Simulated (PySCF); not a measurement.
**Simulated absorption spectrum**

Species: C5H9BF3P.
InChI=1S/C5H9BF3P/c1-3-5-10(4-2)6(7,8)9/h2,10H,3,5H2,1H3

Method used: TDDFT PBE0/def2-SVPD, vertical, gas phase, core orbitals frozen in the response (PySCF). Isolated species at its PBE0-D3(BJ)/def2-SVP geometry (one conformer only). Torsions of this conformer, `[CH:1]#[C:2][P@H+:3]([CH2:4][CH2:5][CH3:6])[B-:7]([F:8])([F:9])[F:10]`: C2–P3–C4–C5 54°, P3–C4–C5–C6 -179°, C2–P3–B7–F8 -179°.

Each state is given a Gaussian of 0.25 eV full width at half maximum, with ε(max) = 2.175×10⁸ f / Δν̃ (Δν̃ the width in cm⁻¹). The width is an assumption, not a result. The curve ends short of the highest state used, and states not computed would add to its high-energy end.

E (eV), ε (L mol⁻¹ cm⁻¹) and a bar:
```
     5.13          1 
     5.17          5 
     5.22         18 
     5.26         46 
     5.31        123 
     5.35        229 
     5.39        368 
     5.44        547 #
     5.48        641 #
     5.53        639 #
     5.57        544 #
     5.62        364 
     5.66        227 
     5.70        130 
     5.75         88 
     5.79        143 
     5.84        394 
     5.88        827 #
     5.93       1727 ##
     5.97       2658 ###
     6.01       3549 ####
     6.06       4177 #####
     6.10       4068 #####
     6.15       3258 ####
     6.19       2388 ###
     6.23       1620 ##
     6.28       1011 #
     6.32        780 #
     6.37        640 #
     6.41        540 #
     6.46        384 
     6.50        254 
     6.54        147 
     6.59         61 
     6.63         27 
     6.68         13 
     6.72         22 
     6.77         77 
     6.81        203 
     6.85        487 #
     6.90       1300 ##
     6.94       2630 ###
     6.99       5726 #######
     7.03       9693 ###########
     7.07      14830 ##################
     7.12      21469 #########################
     7.16      25080 ##############################
     7.21      25353 ##############################
     7.25      22108 ##########################
     7.30      15890 ###################
     7.34      11390 #############
     7.38       8619 ##########
     7.43       7717 #########
     7.47       8201 ##########
     7.52       8881 ###########
     7.56       8810 ##########
```

**Question.** Where are the band maxima, and which computed states make them?

**Answer.** 225 nm (5.50 eV), ε about 660, made up of S1 (100%); 204 nm (6.07 eV), ε about 4200, made up of S2 (100%); 172 nm (7.19 eV), ε about 26000, made up of S5 (97%); 165 nm (7.54 eV), ε about 8900, made up of S6 (75%) and S7 (24%) (ε in L mol⁻¹ cm⁻¹; maxima over ε = 5, shares over 10%). The states used: S1 5.50 eV (f 0.0061); S2 6.07 eV (f 0.039); S3 6.37 eV (f 0.0052); S4 7.04 eV (f 0.015); S5 7.19 eV (f 0.234); S6 7.51 eV (f 0.064); S7 7.64 eV (f 0.033); S8 7.97 eV (f 0.0018); S9 8.00 eV (f 0.010); S10 8.16 eV (f 0.131).

**Question.** On this curve, what absorbance would a 10⁻⁵ mol/L sample give at 193 nm over a 1 cm path?

**Answer.** 193 nm is 6.424 eV, where ε is about 500 L mol⁻¹ cm⁻¹, so A = ε c l ≈ 0.005 (Beer–Lambert, with the gas-phase spectrum and the assumed width).

**Question.** Does any computed singlet lie in the visible range?

**Answer.** No computed singlet lies in the visible range (380 to 750 nm); the lowest, at 225 nm, stands 2.24 eV above its violet end (3.26 eV).

**Question.** What would ε be at 7.19 eV, the highest of these maxima, with half the width (0.125 eV)?

**Answer.** About 50500 L mol⁻¹ cm⁻¹ against 25900, a factor of about 1.95; a lone state at its own centre would give exactly 2.

The vertical ionisation energy (ΔSCF) is 9.90 eV, 1.74 eV above S10.

The run took 7.3 min (with the writing of density and orbital grids) on an Arm Neoverse V2 with one thread, shared host with 96 logical CPUs at a one-minute load of 70, and the process peaked at 1.2 GiB of memory.
